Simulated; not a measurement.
The numbers below are computed, except where a source is named.
Kinetic energies: the exact non-interacting value of the Kohn-Sham orbitals and orbital-free approximations, as 100 (|E| - |E exact|)/|E exact|, negative where the magnitude is too small. Species: Pu61+ [Ar] 3d10 4s2 4p3; Cm+ [Rn] 5f7 7s2; Lr2+ [Rn] 5f14 7s1; Au [Xe] 4f14 5d10 6s1; Br2+ [Ar] 3d10 4s2 4p3. Level of theory: non-relativistic Kohn-Sham, LDA (Slater exchange, Perdew-Wang correlation), spin-polarised, spherical densities, point nucleus (a radial shooting solver on a logarithmic mesh with Libxc functionals). Every spin shell is full or empty, so the densities are truly spherical. Functionals are evaluated on that one density, not self-consistently.

[
 {"functional": "exact (hartree)", "Pu61+": "23899.4", "Cm+": "28378.9", "Lr2+": "33542.6", "Au": "17854.7", "Br2+": "2567.20"},
 {"functional": "Thomas-Fermi", "Pu61+": "-4.93", "Cm+": "-4.34", "Lr2+": "-4.24", "Au": "-4.65", "Br2+": "-5.95"},
 {"functional": "von Weizsacker", "Pu61+": "-61.52", "Cm+": "-66.73", "Lr2+": "-67.52", "Au": "-64.47", "Br2+": "-53.22"},
 {"functional": "TF + vW", "Pu61+": "+33.56", "Cm+": "+28.93", "Lr2+": "+28.24", "Au": "+30.88", "Br2+": "+40.83"},
 {"functional": "TF + vW/9", "Pu61+": "-0.65", "Cm+": "-0.64", "Lr2+": "-0.63", "Au": "-0.70", "Br2+": "-0.75"},
 {"functional": "TF + vW/5", "Pu61+": "+2.77", "Cm+": "+2.32", "Lr2+": "+2.25", "Au": "+2.46", "Br2+": "+3.41"},
 {"functional": "LC94", "Pu61+": "+0.06", "Cm+": "+0.04", "Lr2+": "+0.04", "Au": "+0.01", "Br2+": "+0.01"},
 {"functional": "APBEK", "Pu61+": "+0.10", "Cm+": "+0.06", "Lr2+": "+0.05", "Au": "+0.03", "Br2+": "+0.08"},
 {"functional": "revAPBEK", "Pu61+": "+0.26", "Cm+": "+0.18", "Lr2+": "+0.17", "Au": "+0.17", "Br2+": "+0.30"},
 {"functional": "Perdew 92", "Pu61+": "-0.64", "Cm+": "-0.63", "Lr2+": "-0.63", "Au": "-0.69", "Br2+": "-0.74"},
 {"functional": "Thakkar", "Pu61+": "-0.66", "Cm+": "-0.82", "Lr2+": "-0.84", "Au": "-0.79", "Br2+": "-0.50"},
 {"functional": "Pearson", "Pu61+": "-0.89", "Cm+": "-0.77", "Lr2+": "-0.76", "Au": "-0.85", "Br2+": "-1.11"},
 {"functional": "LKT", "Pu61+": "+17.63", "Cm+": "+14.86", "Lr2+": "+14.47", "Au": "+15.96", "Br2+": "+22.00"},
 {"functional": "PG1", "Pu61+": "+13.85", "Cm+": "+11.56", "Lr2+": "+11.25", "Au": "+12.44", "Br2+": "+17.39"},
 {"functional": "DePristo-Kress", "Pu61+": "-0.13", "Cm+": "-0.19", "Lr2+": "-0.20", "Au": "-0.21", "Br2+": "-0.10"},
 {"functional": "Ernzerhof", "Pu61+": "-0.38", "Cm+": "-0.45", "Lr2+": "-0.45", "Au": "-0.49", "Br2+": "-0.40"}
]

Time and hardware: 5 timed runs behind this took 0.15 to 0.34 s of wall time each (median 0.28 s), on one thread (processor not recorded).
